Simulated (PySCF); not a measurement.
Isomers of C8H12O.

All values: PBE0/pcSseg-1 (PySCF) at GFN2-xTB geometries, gas phase, one conformer each.

Task: Rank by the lowest Hirshfeld charge on any atom, lowest value first.
A. `C[C@@]12CC[C@@H](CC1=O)C2`
B. `[O:1]=[CH:2][C@H:3]1[CH:4]=[CH:5][CH2:6][CH2:7][CH2:8][CH2:9]1` with O1–C2–C3–C4 3°, C2–C3–C4–C5 -174°, C4–C5–C6–C7 -62°, C5–C6–C7–C8 78°, C6–C7–C8–C9 -67°
C. `[CH2:1]=[CH:2][C@@H:3]1[CH2:4][CH2:5][CH2:6][C@@H:7]2[O:8][C@H:9]12` with C1–C2–C3–C4 -118°, C2–C3–C4–C5 -174°, C3–C4–C5–C6 69°, C4–C5–C6–C7 -47°, C5–C6–C7–O8 82°
D. `[CH2:1]=[C:2]([CH3:3])[C:4]1=[C:5]([CH2:6][O:7][CH3:8])[CH2:9]1` with C1–C2–C4–C5 177°, C4–C5–C6–O7 2°, C5–C6–O7–C8 179°
E. `[CH2:1]=[C:2]1[CH2:3][C@@H:4]([C@@H:5]([CH3:6])[OH:7])[C:8]1=[CH2:9]` with C3–C4–C5–C6 176°, C4–C5–O7–H -64°
F. `CC(C)(C)C1=CC=CO1` (2-tert-butylfuran)

Result: A (-0.242 e), E (-0.222 e), B (-0.211 e), C (-0.159 e), D (-0.137 e), F (-0.122 e).

Task: Rank by the highest IAO charge on any atom, lowest value first.
A. `C[C@@]12CC[C@@H](CC1=O)C2`
B. `[CH2:1]=[CH:2][C@@H:3]1[CH2:4][CH2:5][CH2:6][C@@H:7]2[O:8][C@H:9]12` with C1–C2–C3–C4 -118°, C2–C3–C4–C5 -174°, C3–C4–C5–C6 69°, C4–C5–C6–C7 -47°, C5–C6–C7–O8 82°
C. `[CH3:1][CH2:2][O:3][C:4]1=[CH:5][CH2:6][CH:7]=[CH:8][CH2:9]1` with C1–C2–O3–C4 180°, C2–O3–C4–C5 0°
D. `[O:1]=[CH:2][C@H:3]1[CH:4]=[CH:5][CH2:6][CH2:7][CH2:8][CH2:9]1` with O1–C2–C3–C4 3°, C2–C3–C4–C5 -174°, C4–C5–C6–C7 -62°, C5–C6–C7–C8 78°, C6–C7–C8–C9 -67°
E. `[CH2:1]=[C:2]1[CH2:3][C@@H:4]([C@@H:5]([CH3:6])[OH:7])[C:8]1=[CH2:9]` with C3–C4–C5–C6 176°, C4–C5–O7–H -64°
F. 2-tert-butylfuran (`CC(C)(C)c1ccco1`)

Result: B (+0.151 e), F (+0.169 e), C (+0.198 e), D (+0.274 e), E (+0.341 e), A (+0.385 e).

Task: Rank by HOMO energy, highest first.
A. `[CH2:1]=[CH:2][C:3](=[CH2:4])[C:5](=[CH2:6])[O:7][CH2:8][CH3:9]` with C1–C2–C3–C4 -33°, C2–C3–C5–C6 -26°, C3–C5–O7–C8 178°, C5–O7–C8–C9 -178°
B. `[CH2:1]=[CH:2][C:3](=[O:4])[C:5]([CH3:6])([CH3:7])[CH:8]=[CH2:9]` with C1–C2–C3–O4 6°, C2–C3–C5–C6 70°, C3–C5–C8–C9 121°
C. `[CH2:1]=[C:2]([CH3:3])[C:4]1=[C:5]([CH2:6][O:7][CH3:8])[CH2:9]1` with C1–C2–C4–C5 177°, C4–C5–C6–O7 2°, C5–C6–O7–C8 179°
D. `[CH2:1]=[C:2]1[CH2:3][C@@H:4]([C@@H:5]([CH3:6])[OH:7])[C:8]1=[CH2:9]` with C3–C4–C5–C6 176°, C4–C5–O7–H -64°
E. `C[C@@]12CC[C@@H](CC1=O)C2`
F. `[CH2:1]1[CH2:2][CH:3]1[C@H:4]1[CH2:5][C@@H:6]2[O:7][C@@H:8]2[CH2:9]1` with C2–C3–C4–C5 85°, C1–C2–C3–C4 109°, C3–C4–C5–C6 153°, C4–C5–C6–O7 45°, C5–C6–O7–C8 -98°

Result: C (-6.21 eV), A (-6.41 eV), D (-6.63 eV), E (-6.85 eV), B (-7.08 eV), F (-7.51 eV).

All values together:

```
                       SMILES  μ (D)  HOMO (eV)  LUMO (eV)  lowest IAO charge (e)  highest IAO charge (e)  lowest Hirshfeld charge (e)  highest Hirshfeld charge (e)
 C=C[C@@H]1CCC[C@@H]2O[C@H]12   1.89      -7.42       0.38             -0.412 (O)              +0.151 (H)                   -0.159 (O)                    +0.046 (H)
                CCOC1=CCC=CC1   0.96      -6.20       0.73             -0.422 (C)              +0.198 (C)                   -0.121 (C)                    +0.068 (C)
C1CC1[C@H]1C[C@@H]2O[C@@H]2C1   1.93      -7.51       1.53             -0.412 (O)              +0.148 (H)                   -0.163 (O)                    +0.049 (H)
            O=C[C@H]1C=CCCCC1   3.17      -7.14      -0.63             -0.382 (O)              +0.274 (C)                   -0.211 (O)                    +0.139 (C)
    C[C@@]12CC[C@@H](CC1=O)C2   3.09      -6.85      -0.28             -0.421 (C)              +0.385 (C)                   -0.242 (O)                    +0.167 (C)
           C=CC(=O)C(C)(C)C=C   2.50      -7.08      -1.70           -0.417 (O/C)              +0.369 (C)                   -0.218 (O)                    +0.162 (C)
            C=C(C)C1=C(COC)C1   1.79      -6.21      -0.67             -0.422 (C)              +0.161 (H)                   -0.137 (O)                    +0.052 (H)
             C=CC(=C)C(=C)OCC   1.04      -6.41      -0.99             -0.429 (C)              +0.205 (C)                   -0.153 (C)                    +0.072 (C)
 OC[C@@H]1C[C@H]2C=C[C@@H]1C2   1.39      -6.90       0.42             -0.550 (O)              +0.344 (H)                   -0.230 (O)                    +0.162 (H)
              CC(C)(C)c1ccco1   0.49      -6.30       0.51             -0.415 (C)              +0.169 (H)                   -0.122 (C)                    +0.069 (C)
  C=C1C[C@@H]([C@@H](C)O)C1=C   1.44      -6.63      -1.09             -0.550 (O)              +0.341 (H)                   -0.222 (O)                    +0.160 (H)
       C=C(OC)[C@@H]1C=C(C)C1   0.59      -6.36       0.68             -0.450 (C)              +0.209 (C)                   -0.169 (C)                    +0.075 (C)
```

Conformers: `[CH2:1]=[CH:2][C@@H:3]1[CH2:4][CH2:5][CH2:6][C@@H:7]2[O:8][C@H:9]12` with C1–C2–C3–C4 -118°, C2–C3–C4–C5 -174°, C3–C4–C5–C6 69°, C4–C5–C6–C7 -47°, C5–C6–C7–O8 82°; `[CH3:1][CH2:2][O:3][C:4]1=[CH:5][CH2:6][CH:7]=[CH:8][CH2:9]1` with C1–C2–O3–C4 180°, C2–O3–C4–C5 0°; `[CH2:1]1[CH2:2][CH:3]1[C@H:4]1[CH2:5][C@@H:6]2[O:7][C@@H:8]2[CH2:9]1` with C2–C3–C4–C5 85°, C1–C2–C3–C4 109°, C3–C4–C5–C6 153°, C4–C5–C6–O7 45°, C5–C6–O7–C8 -98°; `[O:1]=[CH:2][C@H:3]1[CH:4]=[CH:5][CH2:6][CH2:7][CH2:8][CH2:9]1` with O1–C2–C3–C4 3°, C2–C3–C4–C5 -174°, C4–C5–C6–C7 -62°, C5–C6–C7–C8 78°, C6–C7–C8–C9 -67°; `[CH2:1]=[CH:2][C:3](=[O:4])[C:5]([CH3:6])([CH3:7])[CH:8]=[CH2:9]` with C1–C2–C3–O4 6°, C2–C3–C5–C6 70°, C3–C5–C8–C9 121°; `[CH2:1]=[C:2]([CH3:3])[C:4]1=[C:5]([CH2:6][O:7][CH3:8])[CH2:9]1` with C1–C2–C4–C5 177°, C4–C5–C6–O7 2°, C5–C6–O7–C8 179°; `[CH2:1]=[CH:2][C:3](=[CH2:4])[C:5](=[CH2:6])[O:7][CH2:8][CH3:9]` with C1–C2–C3–C4 -33°, C2–C3–C5–C6 -26°, C3–C5–O7–C8 178°, C5–O7–C8–C9 -178°; `[OH:1][CH2:2][C@@H:3]1[CH2:4][C@H:5]2[CH:6]=[CH:7][C@@H:8]1[CH2:9]2` with H–O1–C2–C3 -55°, O1–C2–C3–C4 -60°; `[CH2:1]=[C:2]1[CH2:3][C@@H:4]([C@@H:5]([CH3:6])[OH:7])[C:8]1=[CH2:9]` with C3–C4–C5–C6 176°, C4–C5–O7–H -64°; `[CH2:1]=[C:2]([O:3][CH3:4])[C@@H:5]1[CH:6]=[C:7]([CH3:8])[CH2:9]1` with C1–C2–O3–C4 1°, C1–C2–C5–C6 29°.

Cost: 12 timed runs behind this (PBE0/pcSseg-1 NMR shielding; inputs of 21 atoms) took 34 s to 2.3 min of wall time each (median 39 s), on one thread of various Arm Neoverse and Intel Xeon processors (where recorded). Some hosts were shared with other jobs, which can slow a run.
